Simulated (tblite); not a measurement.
Compound: C7H7O (doublet state).
Bonds: C1–O2, O2–C3, C3–C4 (aromatic), C4–C5 (aromatic), C5–C6 (aromatic), C6–C7 (aromatic), C7–C8 (aromatic), C3–C8 (aromatic). Hydrogens: H9, H10, H11 on C1; H12 on C4; H13 on C5; H14 on C7; H15 on C8.

Structure optimised with GFN2-xTB, isolated species. This method treats the open shell by occupation alone, without spin polarisation.

(1) List the bond lengths, angles and torsions at this level.

## Answers

(1) 
```csv
bond,length (pm)
C1–O2,140.6
O2–C3,136.6
"C3–C4, C3–C8",139.3
"C4–C5, C7–C8",139.1
"C5–C6, C6–C7",136.3
"C1–H9, C1–H10, C1–H11",109.3
"C4–H12, C8–H15",107.9
"C5–H13, C7–H14",107.9
```

Bonds in one row agree within 1 pm and their mean is given. A selection of angles:
```csv
angle,degrees
C1–O2–C3,118.6
O2–C3–C4,115.3
O2–C3–C8,124.6
C4–C3–C8,120.1
C3–C4–C5,120.3
C4–C5–C6,117.4
C5–C6–C7,124.6
```

Torsions: C1–O2–C3–C4 180° (antiperiplanar).

The 6-membered ring C3–C4–C5–C6–C7–C8 has internal angles of 117.4° to 124.6°; it is planar, 0.00 Å rms from its mean plane, widest ring torsion 0°. Of the pairs four or more bonds apart, C1···H15 is among the closest relative to their van der Waals radii: 2.56 Å, 88 % of the sum of Bondi's values. The 6 C–C bonds span 1.361 Å (C6–C7, aromatic) to 1.397 Å (C3–C4, aromatic), a spread of 0.036 Å. C3 (carbon bonded to 2 C and O) is planar (angles 124.6°, 120.1° and 115.3°, sum 360.0°, 0.00 Å off the plane of its three neighbours). C4 (carbon bonded to 2 C and H) is planar (angles 120.9°, 120.3° and 118.8°, sum 360.0°, 0.00 Å off the plane of its three neighbours). C5 (carbon bonded to 2 C and H) is planar (angles 122.2°, 120.3° and 117.4°, sum 360.0°, 0.00 Å off the plane of its three neighbours). C6 (carbon bonded to 2 C) is bent (angle 124.6°).

Point group: Cs (every atom within 0.08 Å of its image). Its GFN2-xTB frequencies are all real (lowest 92 cm⁻¹).

One conformer stands for the species.

These are computed values.

Wall-clock times with 15 atoms in the input: GFN2-xTB geometry optimisation, 0.07 s; GFN2-xTB harmonic vibrations run, 0.41 s. They ran on one thread of Arm Neoverse V1. The times give a sense of scale, and aren't a controlled comparison. The hosts were shared with other jobs.
